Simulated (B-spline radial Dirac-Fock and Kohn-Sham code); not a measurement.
The computed values come from an atomic code on a B-spline grid: Dirac-Fock (average of configuration) total-energy differences with a finite nucleus, the Breit interaction including its frequency dependence, and self-energy and vacuum-polarisation corrections. Free atoms and ions in their tabulated ground configurations, energies from the vacuum level.

Q: Order these levels by binding energy, lowest first.
A. Sc⁺ 1s
B. Bk³⁺ 4s
C. Cd⁴⁺ 2s
D. Ts 4d3/2
E. Pb 3d5/2
F. Hs 4p1/2

A: B (1791.1 eV), D (1980.4 eV), F (2404.2 eV), E (2491.7 eV), C (4091.9 eV), A (4508.1 eV).
